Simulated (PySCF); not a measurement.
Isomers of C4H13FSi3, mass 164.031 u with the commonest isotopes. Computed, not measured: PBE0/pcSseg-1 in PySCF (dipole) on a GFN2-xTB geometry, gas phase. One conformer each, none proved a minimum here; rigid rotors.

Question: Order these by dipole moment, largest first.
A. `[CH3:1][SiH2:2][SiH2:3][C@@H:4]1[CH2:5][CH2:6][Si@H:7]1[F:8]` with C1–Si2–Si3–C4 -90°, Si2–Si3–C4–C5 175°, Si3–C4–C5–C6 -137°, C4–C5–C6–Si7 11°, C5–C6–Si7–F8 -122°, Si3–C4–Si7–C6 131°
B. `[F:1][C@H:2]1[CH2:3][C@@H:4]([SiH:5]([SiH3:6])[SiH3:7])[CH2:8]1` with C3–C4–Si5–Si6 -63°, F1–C2–C3–C4 132°, C2–C3–C4–Si5 -134°, C3–C4–C8–C2 13°, F1–C2–C8–C4 -132°
C. `[CH3:1][Si@@H:2]1[CH2:3][Si@H:4]([CH2:5][SiH3:6])[C@H:7]1[F:8]` with C3–Si4–C5–Si6 -166°

Answer: C (2.80 D), B (1.53 D), A (1.29 D).

Question: Order these by rotational constant C, largest first.
A. `[F:1][C@H:2]1[CH2:3][C@@H:4]([SiH:5]([SiH3:6])[SiH3:7])[CH2:8]1` with C3–C4–Si5–Si6 -63°, F1–C2–C3–C4 132°, C2–C3–C4–Si5 -134°, C3–C4–C8–C2 13°, F1–C2–C8–C4 -132°
B. `[CH3:1][Si@@H:2]1[CH2:3][Si@H:4]([CH2:5][SiH3:6])[C@H:7]1[F:8]` with C3–Si4–C5–Si6 -166°
C. `[CH3:1][SiH2:2][SiH2:3][C@@H:4]1[CH2:5][CH2:6][Si@H:7]1[F:8]` with C1–Si2–Si3–C4 -90°, Si2–Si3–C4–C5 175°, Si3–C4–C5–C6 -137°, C4–C5–C6–Si7 11°, C5–C6–Si7–F8 -122°, Si3–C4–Si7–C6 131°

Answer: B (588.2 MHz), C (544.0 MHz), A (481.4 MHz).

Question: Order these by out-of-plane moment Σ m c² = (Ia + Ib − Ic)/2, largest first.
A. `[CH3:1][SiH2:2][SiH2:3][C@@H:4]1[CH2:5][CH2:6][Si@H:7]1[F:8]` with C1–Si2–Si3–C4 -90°, Si2–Si3–C4–C5 175°, Si3–C4–C5–C6 -137°, C4–C5–C6–Si7 11°, C5–C6–Si7–F8 -122°, Si3–C4–Si7–C6 131°
B. `[CH3:1][Si@@H:2]1[CH2:3][Si@H:4]([CH2:5][SiH3:6])[C@H:7]1[F:8]` with C3–Si4–C5–Si6 -166°
C. `[F:1][C@H:2]1[CH2:3][C@@H:4]([SiH:5]([SiH3:6])[SiH3:7])[CH2:8]1` with C3–C4–Si5–Si6 -63°, F1–C2–C3–C4 132°, C2–C3–C4–Si5 -134°, C3–C4–C8–C2 13°, F1–C2–C8–C4 -132°

Answer: B (112.74 u·Å²), A (52.15 u·Å²), C (38.80 u·Å²).

| SMILES | point group | Ia (u·Å²) | Ib (u·Å²) | Ic (u·Å²) | κ | μa (D) | μb (D) | μc (D) |
| --- | --- | --- | --- | --- | --- | --- | --- | --- |
| F[C@H]1C[C@@H]([SiH]([SiH3])[SiH3])C1 | Cs | 342.38 | 784.99 | 1049.76 | -0.67 | 0.57 | 0.00 | 1.42 |
| C[Si@@H]1C[Si@H](C[SiH3])[C@H]1F | C1 | 290.41 | 794.25 | 859.17 | -0.92 | 0.18 | 2.76 | 0.40 |
| C[SiH2][SiH2][C@@H]1CC[Si@H]1F | C1 | 300.91 | 732.36 | 928.97 | -0.74 | 0.33 | 0.87 | 0.89 |

Timing: 3 timed runs behind this (PBE0/pcSseg-1 NMR shielding; inputs of 21 atoms) took 70 s to 2 min of wall time each, on one thread of Arm Neoverse N1 or Intel Xeon at 2.5 GHz. The hosts were shared, so the times are rough.
